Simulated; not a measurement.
Reactions of `NB(N)O[SiH3]`.

Isolated molecules relaxed with PBE0-D4/def2-TZVP; ΔE leaves out vibrations. CCSD(T)/CBS is the MP2 limit (def2-TZVPP, def2-QZVPP) plus CCSD(T) − MP2 in def2-TZVPP, frozen cores. This one scheme is used for every species. DFT in def2-TZVPP. For Br, Ge outer-core shells are correlated without core-valence functions, which leaves a few kJ/mol of doubt a bond. Scalar relativity is left out up to krypton. Each species was taken in one conformer, which may not be the lowest.

| reaction | B2PLYP (kJ/mol) | CCSD(T)/CBS(def2) (kJ/mol) |
| --- | --- | --- |
| `NB(N)O[SiH3]` + CH₃OH → `COB(N)N` + `O[SiH3]` | 6 | 6 |
| `NB(N)O[SiH3]` + `NC(O)(F)F` → `NC(F)(F)O[SiH3]` + `NB(N)O` | 11 | 11 |
| `NB(N)O[SiH3]` + HBr → `NB(Br)O[SiH3]` + NH₃ | -2 | -7 |
| `NB(N)O[SiH3]` + NH₃ → `NB(N)N` + `O[SiH3]` | 45 | 46 |
| `NB(N)O[SiH3]` → `NB(N)O` + `[SiH2]` | 329 | 331 |
| `NB(N)O[SiH3]` + `[OH][GeH]([Cl])[CH2]Cl` → `NB(Cl)O[SiH3]` + `[NH2][GeH]([OH])[CH2]Cl` | 64 | 60 |
| `NB(N)O[SiH3]` + HCl → `NB(Cl)O[SiH3]` + NH₃ | -3 | -3 |
| `NB(N)O[SiH3]` + H–F → `NB(N)F` + `O[SiH3]` | -29 | -19 |
| `NB(N)O[SiH3]` + `C[CH2][GeH2][CH3]` → `C[CH2][GeH2][SiH3]` + `COB(N)N` | 162 | 162 |
| `NB(N)O[SiH3]` + `O[SiH](O)[SiH3]` → `O[SiH]([SiH3])O[SiH3]` + `NB(N)O` | -4 | -6 |

Largest T1 diagnostic: 0.014, for `[SiH2]`.

Wall times of runs on species here: PBE0-D4/def2-TZVP vibrational analysis (17 runs), 0.9 s to 3.4 min each. They ran on 2 to 4 threads of various AMD EPYC and Arm Neoverse processors (where recorded), plus one NVIDIA H100 GPU for 2 of the runs. Some shared hosts and GPUs; development build.
